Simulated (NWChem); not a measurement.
# C₂H₅BClN; SMILES of its parts BCl.CC#N

```xyz
10

B      1.0381     0.9168     0.0021
H      1.7009     1.0078    -1.0158
H      1.6947     1.0037     1.0243
Cl    -0.4502     2.0182    -0.0002
C     -0.4833    -2.9420     0.0024
C      0.0653    -1.6046    -0.0048
N      0.4942    -0.5385    -0.0018
H     -1.5771    -2.8889    -0.1011
H     -0.2358    -3.4446     0.9487
H     -0.0714    -3.5228    -0.8355
```
Atoms are numbered in this order, from 1.

All runs: NWChem. The geometry was optimised at PBE0/def2-SVP. Level r2SCAN/def2-SVP: energy and gradient on several grids; changes count from the extra-fine grid, which is no exact limit either.

**Question.** Which is the coarsest grid (xfine; coarse; xcoarse; medium; fine) from which on the energy stays within 50 μHa and each gradient component within 100 μHa/bohr of xfine?

**Answer.** fine.
| grid | size of the energy change (μHa) | largest change of a gradient component (μHa/bohr) | time, medium = 1 (rough) |
|---|---|---|---|
| xcoarse | 600 | 5000 | about 1 |
| coarse | 900 | 300 | about 1 |
| medium | < 10 | 200 | about 1 |
| fine | 30 | < 30 | about 1 |
| xfine | < 10 | < 30 | 3 |
